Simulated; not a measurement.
Results of a calculation; reference values are marked as such.
Species: the molybdenum ion Mo2+. Configuration: [Kr] 4d3 4f1 (not the ground configuration).

Level of theory: Dirac Kohn-Sham, exchange-only B88, spin-unpolarised, spherical densities, point nucleus; open shells fill j = l - 1/2 first (a radial shooting solver on a logarithmic mesh with Libxc functionals).

Energy parts (eV):
| part | energy |
|---|---|
| total | -110104.463 |
| kinetic | 114227.857 |
| electron-nucleus | -265086.076 |
| Hartree | 44056.580 |
| exchange | -3302.823 |

Orbitals (lengths in bohr, moments of r in powers of bohr; <r^-3> diverges for s and p1/2):
orbital	occ.	eigenvalue (eV)	<r^4>	<r^-3>	<r>	<r^2>
1s1/2	2	-19842.66	7.206e-06	-	0.03516	0.001668
2s1/2	2	-2824.098	0.001333	-	0.1534	0.02779
2p1/2	2	-2600.364	0.0008855	-	0.1307	0.02098
2p3/2	4	-2493.740	0.0009915	2398	0.1353	0.02235
3s1/2	2	-501.6704	0.06887	-	0.4288	0.2108
3p1/2	2	-416.5614	0.07135	-	0.4234	0.2089
3p3/2	4	-399.0004	0.07841	400.2	0.4339	0.2192
3d3/2	4	-248.4868	0.08194	58.39	0.4132	0.2054
3d5/2	6	-245.1606	0.08449	55.67	0.4167	0.2088
4s1/2	2	-89.1674	2.790	-	1.097	1.362
4p1/2	2	-64.6914	4.161	-	1.194	1.630
4p3/2	4	-62.0992	4.571	59.22	1.223	1.709
4d3/2	3	-26.2228	17.58	5.052	1.629	3.132
4d5/2	0	-25.9424	18.14	4.797	1.642	3.182
4f5/2	1	-5.8906	1823	0.02471	5.415	33.68
4f7/2	0	-5.8902	1823	0.02466	5.416	33.69

The highest occupied level is 4f5/2 at -5.891 eV. The configuration is held as typed, so some empty levels lie below it. Summed over all electrons, <r^2> = 59.88 bohr^2, which gives a Langevin (diamagnetic) susceptibility term of -47.4 x 10^-6 cm^3/mol. The density falls to 0.001 e/bohr^3 at r = 4.13 bohr.

The run behind this took 0.14 s of wall time on one thread (processor not recorded).
